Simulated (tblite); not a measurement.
Q: What does the GFN2-xTB structure of InChI=1S/C5HFNS/c6-4-1-2-8-5(4)3-7/h1H look like in three dimensions? (Doublet state.)

A: 
```
atom  x, y, z in Å
N1     3.192    0.432   -0.086
C2     2.046    0.409   -0.016
C3     0.656    0.381    0.069
S4    -0.255    1.802    0.559
C5    -1.683    0.927    0.390
C6    -1.575   -0.355   -0.005
C7    -0.202   -0.664   -0.190
F8     0.205   -1.869   -0.583
H9    -2.370   -1.057   -0.163
```

Orientation and origin are arbitrary. Atoms count from 1 in this order. The 8 heavy atoms lie in one plane (0.000 Å rms). C7 (carbon bonded to 2 C and F) is planar (angles 123.5°, 122.1° and 114.4°, sum 360.0°, 0.00 Å off the plane of its three neighbours). The 4 C–C bonds span 1.345 Å (C5–C6, aromatic) to 1.419 Å (C6–C7, aromatic), a spread of 0.074 Å. The 5-membered ring C3–S4–C5–C6–C7 has internal angles of 89.5° to 117.2° (sum 540°, against 540° for a flat polygon); it is planar, 0.00 Å rms from its mean plane, widest ring torsion 0°.

Bonds between heavy atoms (Å): N1≡C2 1.148, C2–C3 1.394, C3–S4 1.757, S4–C5 1.684, C5–C6 1.345, C6–C7 1.419, C7–F8 1.331, C3–C7 1.377.

Computed geometry: GFN2-xTB, gas phase. This method treats the open shell by occupation alone, without spin polarisation.

Point group: Cs (tolerance 0.08 Å). Its GFN2-xTB frequencies are all real (lowest 122 cm⁻¹).

Time: 0.11 s wall. Hardware: one thread, Arm Neoverse V2 (aarch64), shared host with 96 logical CPUs at a one-minute load of 42. That covers the optimisation of the geometry.
